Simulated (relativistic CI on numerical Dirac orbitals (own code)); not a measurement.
# Rg⁹⁺: sensitivity of the levels to the model

Base calculation: Dirac-Coulomb-Breit CI, KLI orbitals optimised for each configuration, a model potential for QED, unscaled Slater integrals.

Configuration list (outside the closed core [Xe] 4f14 5d10): 5f14.6s2.6p6.6d2, 5f14.6s2.6p6.6d.7s, 5f14.6s2.6p6.7s2, 5f14.6s2.6p6.6d.6f, 5f14.6s2.6p6.6d.7p, 5f14.6s2.6p6.7s.7p, 5f14.6s2.6p5.6d3, 5f14.6s2.6p6.6f2, 5f14.6s2.6p6.6f.7s, 5f14.6s2.6p6.6d.6g, 5f14.6s2.6p6.7p2, 5f14.6s2.6p6.6d.7d, 5f14.6s2.6p6.5g.7s, 5f14.6s2.6p6.6d.8s, 5f14.6s2.6p6.5g2, 5f14.6s2.6p6.6f.7p, 5f14.6s2.6p5.6d2.6f, 5f14.6s2.6p6.6d.5g, 5f14.6s2.6p6.6d.8p, 5f13.6s2.6p6.6d3, 5f14.6s2.6p6.6g.7s, 5f14.6s2.6p6.5g.7p, 5f14.6s2.6p6.6g2, 5f14.6s2.6p6.6d.7f, 5f14.6s2.6p5.6d2.7s, 5f14.6s.6p6.6d3, 5f13.6s2.6p6.6d2.5g, 5f14.6s2.6p6.6d.9s, 5f13.6s2.6p6.6d2.7s, 5f14.6s2.6p6.5g.6f. Double excitations out of closed p, d and f shells are left out; levels of such configurations are missing from the list, as are those of other unlisted configurations, and high levels can miss mixing partners. These lack a partner that the ground configuration has and come out too high: 5f14.6s2.6p5.6d2.6f, 5f14.6s2.6p5.6d2.7s, 5f13.6s2.6p6.6d2.5g, 5f13.6s2.6p6.6d2.7s.

The lowest level and the first level of each name with at least 55 % of one term (blank where a level has no safe partner in the second run):

```tsv
Level	Base (cm⁻¹)	Shift (cm⁻¹)
5f14.6s2.6p6.6d2 3F_2	0	0
5f14.6s2.6p6.6d2 3P_0	21334	-7859
5f14.6s2.6p6.6d2 3F_3	31367	-31367
5f14.6s2.6p6.6d2 3P_1	45520	-32044
5f14.6s2.6p6.6d2 1S_0	104938	-52206
5f14.6s2.6p6.6d.7s 3D_1	143429	+150160
5f14.6s2.6p6.6d.7s 3D_2	147513	+146076
5f14.6s2.6p6.6d.7s 3D_3	178132	+115457
5f14.6s2.6p6.6d.7s 1D_2	188422	+110741
5f14.6s2.6p6.6d.7p 3F°_2	244888	
5f14.6s2.6p6.7s2 1S_0	293172	
5f14.6s2.6p6.6d.7p 3P°_0	354116	+26059
5f14.6s2.6p6.7s.7p 3P°_0	380073	
5f14.6s2.6p6.6d.7p 3D°_3	383159
```

At this charge energies of transitions that change n are usually good to better than 1 %, and those within a shell (Δn = 0) to a few per cent. Terms inside the open d or f shell come out 10 to 20 % too wide with unscaled integrals. Levels and lines within the n = 5 or 6 shells can be off by up to 10 % or somewhat more, and those that change n by about 2 %, since core polarisation is missing.

(1) One thing was changed in a second run, which moved the levels as shown. Which?
A. Breit term removed
B. QED terms removed
C. configuration mixing switched off
D. P86 correlation estimate
E. non-relativistic limit

Answers

(1) E. Non-relativistic limit. Without relativity the fine structure collapses and s electrons lose their extra binding.

LS names give the leading component of a level, which can be under half, so a name can repeat, a term be missing and a line seem to break the LS rules.

Of two timed runs behind this, the shorter needed 5.5 s of wall time and the longer 8.8 s, on one thread of AMD EPYC 7R43 (Zen 3). The hosts were shared, so the times are rough.
